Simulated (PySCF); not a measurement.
Isomers of C3H12BN, mass 73.106 u with the commonest isotopes. Theory: PBE0-D3(BJ)/def2-SVP geometry optimisation, gas phase in PySCF 2.14.0. One conformer each, none proved a minimum here; rigid rotors.

Question: Order these by dipole moment, largest first.
A. `[CH3:1][CH:2]([CH3:3])[BH2-:4][NH3+:5]` with C1–C2–B4–N5 59°
B. `[CH3:1][BH2-:2][NH2+:3][CH2:4][CH3:5]` with C1–B2–N3–C4 180°, B2–N3–C4–C5 180°
C. `[BH3-:1][NH2+:2][CH2:3][CH2:4][CH3:5]` with B1–N2–C3–C4 178°, N2–C3–C4–C5 63°
D. B(NMe3)H3 (`[H]B([H])([H])<-N(C)(C)C`)

Answer: C (6.04 D), B (5.48 D), A (5.34 D), D (5.15 D).

Question: Order these by rotational constant C, smallest first.
A. `[H]B([H])([H])<-N(C)(C)C` (B(NMe3)H3)
B. `[CH3:1][BH2-:2][NH2+:3][CH2:4][CH3:5]` with C1–B2–N3–C4 180°, B2–N3–C4–C5 180°
C. `[BH3-:1][NH2+:2][CH2:3][CH2:4][CH3:5]` with B1–N2–C3–C4 178°, N2–C3–C4–C5 63°
D. `[CH3:1][CH2:2][CH2:3][BH2-:4][NH3+:5]` with C1–C2–C3–B4 178°, C2–C3–B4–N5 65°
E. `[CH3:1][CH:2]([CH3:3])[BH2-:4][NH3+:5]` with C1–C2–B4–N5 59°

Answer: B (1816 MHz), D (1990 MHz), C (2134 MHz), E (2396 MHz), A (4565 MHz).

Question: Order these by rotational constant A, largest first.
A. `[CH3:1][CH2:2][CH2:3][BH2-:4][NH3+:5]` with C1–C2–C3–B4 178°, C2–C3–B4–N5 65°
B. `[BH3-:1][NH2+:2][CH2:3][CH2:4][CH3:5]` with B1–N2–C3–C4 178°, N2–C3–C4–C5 63°
C. `[CH3:1][CH:2]([CH3:3])[BH2-:4][NH3+:5]` with C1–C2–B4–N5 59°
D. `[CH3:1][BH2-:2][NH2+:3][CH2:4][CH3:5]` with C1–B2–N3–C4 180°, B2–N3–C4–C5 180°
E. B(NMe3)H3, `[H]B([H])([H])<-N(C)(C)C`

Answer: D (15675 MHz), B (11521 MHz), A (10521 MHz), C (7145 MHz), E (4749 MHz).

```tsv
SMILES	point group	Ia (u·Å²)	Ib (u·Å²)	Ic (u·Å²)	κ	μa (D)	μb (D)	μc (D)
[H]B([H])([H])<-N(C)(C)C	C3v	106.43	110.68	110.70	-0.99	5.15	0.03	0.01
[BH3-][NH2+]CCC	C1	43.87	218.12	236.87	-0.96	5.86	0.20	1.43
CC(C)[BH2-][NH3+]	C1	70.73	163.93	210.96	-0.71	4.59	2.34	1.40
C[BH2-][NH2+]CC	Cs	32.24	262.47	278.34	-0.98	4.78	2.69	0.01
CCC[BH2-][NH3+]	C1	48.03	232.58	253.98	-0.96	2.31	4.39	1.29
```

Cost: 5 timed runs behind this (PBE0-D3(BJ)/def2-SVP geometry optimisation; inputs of 17 atoms) took 22 to 83 s of wall time each (median 56 s), on one thread of AMD EPYC or Arm Neoverse V2 (where recorded). Some hosts were shared with other jobs, which can slow a run.
